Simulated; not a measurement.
V, quartet.

The program was given this input:
Input:
```yaml
crystal:
  periodic: [false, false, false]
  atoms:
    - {symbol: V, position_ang: [0.00000000, 0.00000000, 0.00000000]}
basis:
  gaussian:
    orbitals: STO-3G
hamiltonian:
  xc: blyp
magnetization: {spin_polarized: true, initial_magnetization: 3}
```

Question: What is the computed number of basis functions (BLYP/STO-3G)?

Answer: 18

Question: What is the computed total energy (BLYP/STO-3G)?

Answer: -933.8816 Eh

Question: Estimate the <S^2> that BLYP/STO-3G returns for this input.

Answer: 3.750
